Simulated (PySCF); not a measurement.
Computed properties of tert-butylamine (C4H11N), SMILES CC(C)(C)N

C₄H₁₁N, SMILES CC(C)(C)N. Geometry optimised at r2SCAN-D4/def2-SVP. Other conformers were not sampled. All values are computed for the isolated molecule unless a solvent is named; none is compared with measurement here.

**Structure.** The optimised structure has Cs symmetry. All 42 harmonic modes at r2SCAN-D4/def2-SVP (PySCF) are real, so it is a minimum. With heavy atoms numbered as in [CH3:1][C:2]([CH3:3])([CH3:4])[NH2:5], the shortest bond between them is C2–N5 at 1.470 Å and the longest C1–C2 at 1.539 Å.

**Vibrations.** The strongest infrared lines (harmonic, unscaled, degenerate partners summed) lie at 869 cm⁻¹ (136 km/mol, H 70 %, N 24 %), 3120 cm⁻¹ (54 km/mol, H 91 %, C 9 %), 3023 cm⁻¹ (43 km/mol, H 97 %). The softest mode is at 216 cm⁻¹ and the zero-point energy is 92.7 kcal/mol.

**Electronic structure.** r2SCAN/def2-TZVP (PySCF) places the frontier levels at -5.73 and 0.70 eV, a gap of 6.43 eV, and gives a dipole moment of 1.22 D and a mean polarisability of 60.7 bohr³.

**Excitations.** TDA-ωB97X/def2-SVPD (PySCF) has S1 at 6.92 eV (179 nm, f = 0.043, weak); the most intense of the 10 singlets computed lies at 9.75 eV (f = 0.16). T1 (TDA) is at 6.73 eV, 0.19 eV under S1. No vertical singlet excitation falls in the visible range (under 3.1 eV).

**NMR.** GIAO shifts at KT2/pcSseg-1 (PySCF) (non-relativistic, atoms alike by connectivity averaged): ¹³C from 35.9 to 52.7 ppm against TMS; ¹H from 0.7 to 1.5 ppm against TMS.
